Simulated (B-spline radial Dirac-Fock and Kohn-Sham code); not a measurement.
## Electron momentum distribution of Pu⁴⁰⁺: Compton profiles

System: plutonium as Pu⁴⁰⁺, configuration 1s2 2s2 2p6 3s2 3p6 3d10 4s2 4p6 4d10 4f8.

Model: the impulse approximation on relativistic Hartree-Fock (Dirac-Fock) wave functions, averaged over the configuration. Program: an atomic code on a B-spline grid. pz is in atomic units of momentum; subshell profiles are per electron, for a selection of subshells; open shells are spread over both j values by their weights.

```tsv
pz	J total	J 2p1/2	J 3d3/2	J 4d3/2	J 4f7/2
0	2.209	0.0124	0.0235	0.0528	0.0410
0.66	2.202	0.0124	0.0235	0.0528	0.0410
0.96	2.195	0.0124	0.0235	0.0528	0.0410
1.4	2.179	0.0124	0.0235	0.0528	0.0410
2.1	2.141	0.0124	0.0235	0.0528	0.0409
3	2.067	0.0124	0.0235	0.0524	0.0409
4.4	1.893	0.0123	0.0235	0.0502	0.0406
6.4	1.553	0.0123	0.0233	0.0406	0.0384
9.3	1.055	0.0122	0.0225	0.0198	0.0290
14	0.5761	0.0118	0.0186	0.00369	0.0118
20	0.3079	0.0107	0.0114	0.00248	0.00269
29	0.1387	0.00822	0.00394	0.00136	0.000287
42	0.05457	0.00461	0.000726	0.000281	1.65e-05
61	0.01963	0.00171	7.64e-05	2.96e-05	< 1e-6
90	0.006665	0.000404	4.99e-06	1.88e-06	< 1e-6
130	0.002258	8.25e-05	< 1e-6	< 1e-6	< 1e-6
```

J(0) = 2.209. The 4d5/2 subshell gives the largest part, 15 %.

Mean momentum ⟨p⟩ by subshell (a.u.): 1s1/2 116, 2s1/2 41.2, 2p1/2 53.4, 2p3/2 42.4, 3s1/2 20.5, 3p1/2 24.3, 3p3/2 21.1, 3d3/2 25.3, 3d5/2 24.3, 4s1/2 11.4, 4p1/2 12.9, 4p3/2 11.7, 4d3/2 13.2, 4d5/2 12.8, 4f5/2 14.3, 4f7/2 14.1.

Values without a named source are computed, but for edge energies of neutral atoms, which are taken from tables.
